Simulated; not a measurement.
Reactions of CH₆GeSSi (`[SiH3][C](=S)[GeH3]`).

Isolated molecules relaxed with PBE0-D4/def2-TZVP; ΔE leaves out vibrations. CCSD(T)/CBS is the MP2 limit (def2-TZVPP, def2-QZVPP) plus CCSD(T) − MP2 in def2-TZVPP, frozen cores. This one scheme is used for every species, atoms too. Functionals use def2-TZVPP. No spin–orbit coupling; open shells (•) take unrestricted orbitals. Spin–orbit coupling would lower the free atoms: a little for C, S, Si; clearly for Ge. Elements past krypton have def2 core potentials. Bonds to Ga, Ge, Y are less sure, by a few kJ/mol each and by 10 to 20 or more in all where they break to atoms, as the def2 sets lack core-valence functions. Scalar relativity is left out up to krypton. Each species was taken in one conformer, which may not be the lowest.

```
                                                                                     reaction  r2SCAN-D4 (eV)  B2PLYP (eV)  CCSD(T)/CBS(def2) (eV)
`[SiH3][C](=S)[GeH3]` + `[CH3][Ga]([CH3])[OH]` → `[CH3][Ga]([CH3])[O][SiH3]` + `S=[CH][GeH3]`           -1.09        -1.15                   -1.09
`[SiH3][C](=S)[GeH3]` + `C[N](C)[Y]([OH])[OH]` → `C[N](C)[Y]([OH])[O][SiH3]` + `S=[CH][GeH3]`           -1.19        -1.25                   -1.19
                     `[SiH3][C](=S)[GeH3]` + `BN[SiH3]` → `BN([SiH3])[SiH3]` + `S=[CH][GeH3]`           -0.39        -0.42                   -0.42
                                           `[SiH3][C](=S)[GeH3]` → C• + Ge• + 6 H• + S• + Si•           31.03        30.49                   31.12
```

Largest T1 diagnostic: 0.014, for `[SiH3][C](=S)[GeH3]`.

Wall-clock times of runs on species here (7 to 17 atoms): PBE0-D4/def2-TZVPP single point (8 runs), 1 to 4.6 s each on 2 to 4 threads, plus one NVIDIA H100 GPU for 3 of the runs; PBE0-D4/def2-TZVP vibrational analysis (6 runs), 32 s to 3.5 min each on 2 to 4 threads, plus one NVIDIA H100 GPU for 2 of the runs. They ran on various AMD EPYC and Arm Neoverse processors (where recorded). Some hosts and some GPUs were shared with other jobs. The program was a development build.
